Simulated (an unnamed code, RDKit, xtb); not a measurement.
Molecule: furan-2-ol, C₄H₄O₂ (charge 0, singlet). SMILES: Oc1ccco1

Atoms: O1, C2, C3, C4, C5, O6, H7, H8, H9, H10. Bonds: O1-C2, O1-H7, C2-C3, C2-O6, C3-C4, C3-H8, C4-C5, C4-H9, C5-O6, C5-H10.

Optimised bond lengths (Å) and angles (degrees) at several levels: UFF with RDKit; GFN1-xTB with xtb; HF/def2-TZVP with the unnamed code; SVWN5/def2-TZVP with the unnamed code; PBE/def2-TZVP with the unnamed code; r2SCAN/def2-TZVP with the unnamed code; PBE0/def2-TZVP with the unnamed code.

```tsv
coordinate	UFF	GFN1-xTB	HF/def2-TZVP	SVWN5/def2-TZVP	PBE/def2-TZVP	r2SCAN/def2-TZVP	PBE0/def2-TZVP
O1-C2	1.390	1.341	1.323	1.329	1.348	1.339	[?]
O1-H7	1.013	0.967	0.944	0.977	0.975	0.966	[?]
C2-C3	1.376	1.360	1.337	1.357	1.366	1.358	[?]
C2-O6	1.312	1.347	1.325	1.343	1.361	1.352	[?]
C3-C4	1.379	1.427	1.445	1.424	1.437	1.433	[?]
C3-H8	1.082	1.075	1.067	1.086	1.084	1.077	[?]
C4-C5	1.383	1.356	1.330	1.353	1.361	1.353	[?]
C4-H9	1.082	1.077	1.069	1.088	1.086	1.079	[?]
C2-O1-H7	120.5	109.2	110.2	108.6	108.1	108.3	[?]
O1-C2-C3	125.1	130.8	131.2	131.7	131.4	131.5	[?]
```

What belongs in the gaps?


- O1-C2, PBE0/def2-TZVP: 1.334
- O1-H7, PBE0/def2-TZVP: 0.963
- C2-C3, PBE0/def2-TZVP: 1.353
- C2-O6, PBE0/def2-TZVP: 1.342
- C3-C4, PBE0/def2-TZVP: 1.432
- C3-H8, PBE0/def2-TZVP: 1.076
- C4-C5, PBE0/def2-TZVP: 1.348
- C4-H9, PBE0/def2-TZVP: 1.079
- C2-O1-H7, PBE0/def2-TZVP: 108.7
- O1-C2-C3, PBE0/def2-TZVP: 131.4
